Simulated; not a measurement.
The numbers below are computed, except where a source is named.
All-electron atom: the osmium ion Os3+ in [Kr] 4d10 4f14 5p6 5d5 6s2 (not the ground configuration). Code: a radial shooting solver on a logarithmic mesh with Libxc functionals. Model: Dirac Kohn-Sham, AM05, spin-unpolarised, spherical densities, finite nucleus; open shells fill j = l - 1/2 first; Fermi nuclear charge, rms radius 5.4126 fm.

Unscreened Slater integrals over Kohn-Sham orbitals (hartree). Large and small components are both included. Empty in this configuration: 5s1/2.

integral            value
F0(6s1/2,6s1/2)   0.38851
F0(6s1/2,5d5/2)   0.44938
G2(6s1/2,5d5/2)   0.10816
F0(6s1/2,5d3/2)   0.45189
G2(6s1/2,5d3/2)   0.10137
F0(6s1/2,5p3/2)   0.47165
G1(6s1/2,5p3/2)  0.044564
F0(6s1/2,5s1/2)   0.48161
G0(6s1/2,5s1/2)  0.024340
F0(5d5/2,5d5/2)   0.60081
F2(5d5/2,5d5/2)   0.31700
F4(5d5/2,5d5/2)   0.21202
F0(5d5/2,5d3/2)   0.60832
F2(5d5/2,5d3/2)   0.32073
G2(5d5/2,5d3/2)   0.32037
G4(5d5/2,5d3/2)   0.21433
F0(5d5/2,5p3/2)   0.67094
F2(5d5/2,5p3/2)   0.34022
G1(5d5/2,5p3/2)   0.41427
G3(5d5/2,5p3/2)   0.25796
F0(5d5/2,5s1/2)   0.70239
G2(5d5/2,5s1/2)   0.26769
F0(5d3/2,5d3/2)   0.61619
F2(5d3/2,5d3/2)   0.32503
F0(5d3/2,5p3/2)   0.68212
F2(5d3/2,5p3/2)   0.34955
G1(5d3/2,5p3/2)   0.43146
G3(5d3/2,5p3/2)   0.26864
F0(5d3/2,5s1/2)   0.71575
G2(5d3/2,5s1/2)   0.28582
F0(5p3/2,5p3/2)   0.77958
F2(5p3/2,5p3/2)   0.42164
F0(5p3/2,5s1/2)   0.83521
G1(5p3/2,5s1/2)   0.54806
F0(5s1/2,5s1/2)   0.90966

The calculation behind this took 0.14 s of wall time on one thread (processor not recorded).
